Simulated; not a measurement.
Species: At+. Configuration: [Hg] 6p4.

All-electron calculation, Dirac Kohn-Sham, HCTH/407, spin-unpolarised, spherical densities, finite nucleus; open shells fill j = l - 1/2 first; Fermi nuclear charge, rms radius 5.5391 fm. Program: a radial shooting solver on a logarithmic mesh with Libxc functionals.

Energy parts (hartree):
total: -22931.7452
kinetic: 27029.4193
electron-nucleus: -58279.7615
Hartree: 8746.8558
exchange-correlation: -428.2588

Orbitals (lengths in bohr, moments of r in powers of bohr):
| orbital | occ. | eigenvalue (hartree) | <r^4> | small-component weight |
|---|---|---|---|---|
| 1s1/2 | 2 | -3515.364 | 2.961e-07 | 1.06e-01 |
| 2s1/2 | 2 | -637.5060 | 0.00004171 | 2.46e-02 |
| 2p1/2 | 2 | -613.6022 | 0.00002433 | 2.48e-02 |
| 2p3/2 | 4 | -518.0821 | 0.00004098 | 2.15e-02 |
| 3s1/2 | 2 | -155.8745 | 0.001496 | 8.34e-03 |
| 3p1/2 | 2 | -144.9439 | 0.001285 | 8.30e-03 |
| 3p3/2 | 4 | -123.3974 | 0.001883 | 7.36e-03 |
| 3d3/2 | 4 | -105.4467 | 0.001218 | 7.26e-03 |
| 3d5/2 | 6 | -100.9067 | 0.001364 | 7.01e-03 |
| 4s1/2 | 2 | -36.99264 | 0.03191 | 2.93e-03 |
| 4p1/2 | 2 | -32.17566 | 0.03320 | 2.83e-03 |
| 4p3/2 | 4 | -26.78383 | 0.04759 | 2.47e-03 |
| 4d3/2 | 4 | -18.93271 | 0.05303 | 2.27e-03 |
| 4d5/2 | 6 | -17.92478 | 0.05888 | 2.17e-03 |
| 4f5/2 | 6 | -7.67245 | 0.07776 | 1.82e-03 |
| 4f7/2 | 8 | -7.43184 | 0.08213 | 1.78e-03 |
| 5s1/2 | 2 | -7.17901 | 0.6891 | 8.39e-04 |
| 5p1/2 | 2 | -5.45059 | 0.8887 | 7.51e-04 |
| 5p3/2 | 4 | -4.34713 | 1.319 | 6.33e-04 |
| 5d3/2 | 4 | -1.87815 | 3.056 | 4.47e-04 |
| 5d5/2 | 6 | -1.73212 | 3.507 | 4.21e-04 |
| 6s1/2 | 2 | -1.01540 | 25.56 | 1.57e-04 |
| 6p1/2 | 2 | -0.61789 | 53.52 | 1.10e-04 |
| 6p3/2 | 2 | -0.49367 | 89.75 | 8.47e-05 |

The highest occupied level is 6p3/2 at -13.434 eV. For comparison, the ionisation energy in NIST's Atomic Spectra Database is 17.88 eV (semi-empirical). In exact Kohn-Sham theory the highest level is minus the ionisation energy, but local and semilocal functionals leave it too shallow, through self-interaction and a potential that decays too fast; potentials with the right tail come closer. Summed over all electrons, <r^2> = 62.80 bohr^2, which gives a Langevin (diamagnetic) susceptibility term of -49.7 x 10^-6 cm^3/mol. The electron density at the nucleus is 3.5e+06 e/bohr^3.

Beside tabulated values, note that spin-unpolarised runs miss the spin-polarisation part of the exchange energy of open shells.

Cost: the run behind this took 0.25 s on one thread of Arm Neoverse N1. The host was shared with other jobs, which can slow a run.
